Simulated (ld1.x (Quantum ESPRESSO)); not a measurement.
Pseudopotential generation for Th (Z = 90): RRKJ, PBEsol, fully relativistic.

The input file (ld1.x (Quantum ESPRESSO) 7.5):

```
&input
   title='Th', zed=90., rel=2, dft='PBESOL', iswitch=3,
   config='[Rn] 5f1 6d1 7s2 7p0', rel_dist='average',
   nld=7, rlderiv=4.55, eminld=-2.0, emaxld=5.0, deld=0.02
 /
 &inputp
   pseudotype=2, tm=.false., lloc=1,
   nlcc=.false.,
   file_pseudopw='Th.UPF', file_wfcaegen='ae.wfc', file_wfcncgen='nc.wfc', file_beta='beta', file_chi='chi'
 /
4
7S  1  0   2.00   0.00  2.70  2.70  0.0
6D  3  2   1.00   0.00  4.20  4.20  0.0
5F  4  3   1.00   0.00  0.40  0.40  0.0
7P  2  1   0.00   0.00  4.00  4.00  0.0
 &test
   configts(1)='5f1 6d1 7s2 7p0'
 /
```

Command:

```bash
ld1.x < Th.in > Th.out
```

Resulting log (shortened: banner, matrices, multipoles, cross overlaps and the repeated all-electron block are left out):

```
[... start of the log left out ...]
     s(6D/6D) =  1.000000  <r> =   3.5001  <r2> =   14.6351  r(max) =   2.6187
     s(7S/7S) =  1.000000  <r> =   4.2040  <r2> =   19.9322  r(max) =   3.6244
     s(7P/7P) =  1.000000  <r> =   5.5036  <r2> =   34.6619  r(max) =   4.5960
     s(7P/7P) =  1.000000  <r> =   6.3998  <r2> =   47.0513  r(max) =   5.2735

     ------------------------ End of All-electron run ------------------------

     --------------------- Generating NC pseudopotential ---------------------

      Generating local pot.: lloc=1, j= 0.50, matching radius rcloc =   4.0000

      Generating local pot.: lloc=1, j= 1.50, matching radius rcloc =   4.0000

     Fully relativistic calculation: |psi|^2

     Wfc 7S LC norm =  0.99996592 SC norm =  0.00003316 missing  0.00000092

     Wfc 6D LC norm =  0.99994215 SC norm =  0.00005784 missing  0.00000002

     Wfc 6D LC norm =  0.99994896 SC norm =  0.00004979 missing  0.00000125

     Wfc 5F LC norm =  0.99977792 SC norm =  0.00022208 missing  0.00000000

     Wfc 5F LC norm =  0.99979218 SC norm =  0.00020756 missing  0.00000026
     Message from routine compute phi:
     negative determinant

      ld=   0.694669 f2ae -0.461105 faenor  0.116705
           0        1290        1289   99.503252260916938

 %%%%%%%%%%%%%%%%%%%%%%%%%%%%%%%%%%%%%%%%%%%%%%%%%%%%%%%%%%%%%%%%%%%%%%%%%%%%%%
     Error in routine compute_chi (1):
     n is too large
 %%%%%%%%%%%%%%%%%%%%%%%%%%%%%%%%%%%%%%%%%%%%%%%%%%%%%%%%%%%%%%%%%%%%%%%%%%%%%%

     stopping ...
```

The run stopped because the Bessel-function wave could not be built (negative determinant in compute_phi), and the routine for χ then failed on it.

The run took about 0.25 s on one core of a shared server CPU.
